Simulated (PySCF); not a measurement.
Isomers of C7H10Si, one GFN2-xTB conformer each. Single-point energies are computed at PBE0/pcSseg-1 (PySCF, gas phase, no added dispersion term), electronic only.

```json
{"SMILES": "C[SiH2]c1ccccc1", "GFN2-xTB relative energy (kJ/mol)": "39.0"}
{"SMILES": "C#C[C@@]1(C=C)[SiH2][C@@H]1C", "GFN2-xTB relative energy (kJ/mol)": "359.8"}
{"SMILES": "C#CC(C)(C#C)[SiH2]C", "GFN2-xTB relative energy (kJ/mol)": "363.6"}
{"SMILES": "C#C[C@@H]1CC[Si@H]1C=C", "GFN2-xTB relative energy (kJ/mol)": "343.2"}
{"SMILES": "C=C(C)C1=CC=C[SiH2]1", "GFN2-xTB relative energy (kJ/mol)": "183.9"}
{"SMILES": "Cc1ccccc1[SiH3]", "GFN2-xTB relative energy (kJ/mol)": "0.0"}
{"SMILES": "C=CCC1=CC=C[SiH2]1", "GFN2-xTB relative energy (kJ/mol)": "216.6"}
```

Conformers: `[CH3:1][SiH2:2][c:3]1[cH:4][cH:5][cH:6][cH:7][cH:8]1` with C1–Si2–C3–C4 -90°; `[CH:1]#[C:2][C@@:3]1([CH:4]=[CH2:5])[SiH2:6][C@@H:7]1[CH3:8]` with C2–C3–C4–C5 10°; `[CH:1]#[C:2][C:3]([CH3:4])([C:5]#[CH:6])[SiH2:7][CH3:8]` with C2–C3–Si7–C8 59°; `[CH:1]#[C:2][C@@H:3]1[CH2:4][CH2:5][Si@H:6]1[CH:7]=[CH2:8]` with C5–Si6–C7–C8 -138°, C2–C3–C4–C5 -135°, C3–C4–C5–Si6 13°, C4–C5–Si6–C7 -123°, C2–C3–Si6–C5 130°; `[CH2:1]=[C:2]([CH3:3])[C:4]1=[CH:5][CH:6]=[CH:7][SiH2:8]1` with C1–C2–C4–C5 180°; `[CH2:1]=[CH:2][CH2:3][C:4]1=[CH:5][CH:6]=[CH:7][SiH2:8]1` with C1–C2–C3–C4 -115°, C2–C3–C4–C5 -107°.

Problem. What does PBE0/pcSseg-1 give for the same structures?

Solution. 
| SMILES | PBE0/pcSseg-1 E (Eh) | PBE0/pcSseg-1 (kJ/mol) | GFN2-xTB (kJ/mol) | point group |
| --- | --- | --- | --- | --- |
| C[SiH2]c1ccccc1 | -561.76449 | 0.0 | 39.0 | Cs |
| Cc1ccccc1[SiH3] | -561.75289 | 30.5 | 0.0 | Cs |
| C=C(C)C1=CC=C[SiH2]1 | -561.69986 | 169.7 | 183.9 | Cs |
| C=CCC1=CC=C[SiH2]1 | -561.68685 | 203.9 | 216.6 | C1 |
| C#C[C@@H]1CC[Si@H]1C=C | -561.64330 | 318.2 | 343.2 | C1 |
| C#C[C@@]1(C=C)[SiH2][C@@H]1C | -561.61378 | 395.7 | 359.8 | C1 |
| C#CC(C)(C#C)[SiH2]C | -561.61189 | 400.6 | 363.6 | Cs |

GFN2-xTB puts Cc1ccccc1[SiH3] lowest instead; measured from each level's own lowest isomer, the values differ by up to 39.0 kJ/mol (C[SiH2]c1ccccc1: 39.0 against 0.0). As drawn, the lowest has an aromatic ring, which the highest lacks; the highest has a C≡C bond, which the lowest lacks. Neighbours about 10 kJ/mol apart or less (C#C[C@@]1(C=C)[SiH2][C@@H]1C and C#CC(C)(C#C)[SiH2]C) can change places with a better method, another conformer or zero-point energy.

Problem. Which frontier levels, dipoles and rotational constants go with these structures?

Solution. 
```json
{"SMILES": "C[SiH2]c1ccccc1", "HOMO (eV, PBE0/pcSseg-1)": "-7.33", "LUMO (eV)": "-0.53", "dipole (D)": "0.63", "A, B, C (MHz)": "3986, 1012, 910.7"}
{"SMILES": "Cc1ccccc1[SiH3]", "HOMO (eV, PBE0/pcSseg-1)": "-7.11", "LUMO (eV)": "-0.54", "dipole (D)": "0.68", "A, B, C (MHz)": "2813, 1467, 980.7"}
{"SMILES": "C=C(C)C1=CC=C[SiH2]1", "HOMO (eV, PBE0/pcSseg-1)": "-6.13", "LUMO (eV)": "-1.77", "dipole (D)": "0.53", "A, B, C (MHz)": "3209, 1333, 958.2"}
{"SMILES": "C=CCC1=CC=C[SiH2]1", "HOMO (eV, PBE0/pcSseg-1)": "-6.45", "LUMO (eV)": "-1.45", "dipole (D)": "0.27", "A, B, C (MHz)": "3511, 1116, 925.8"}
{"SMILES": "C#C[C@@H]1CC[Si@H]1C=C", "HOMO (eV, PBE0/pcSseg-1)": "-6.86", "LUMO (eV)": "-0.76", "dipole (D)": "1.67", "A, B, C (MHz)": "2655, 1125, 865.5"}
{"SMILES": "C#C[C@@]1(C=C)[SiH2][C@@H]1C", "HOMO (eV, PBE0/pcSseg-1)": "-6.16", "LUMO (eV)": "-0.39", "dipole (D)": "1.53", "A, B, C (MHz)": "2029, 1456, 1202"}
{"SMILES": "C#CC(C)(C#C)[SiH2]C", "HOMO (eV, PBE0/pcSseg-1)": "-7.29", "LUMO (eV)": "0.52", "dipole (D)": "0.56", "A, B, C (MHz)": "1763, 1458, 1280"}
```

Time and hardware: 7 timed runs behind this (PBE0/pcSseg-1 NMR shielding; inputs of 18 atoms) took 19 s to 2.3 min of wall time each (median 52 s), on one thread of various AMD EPYC, Arm Neoverse and Intel Xeon processors (where recorded). Some hosts were shared with other jobs, which can slow a run.
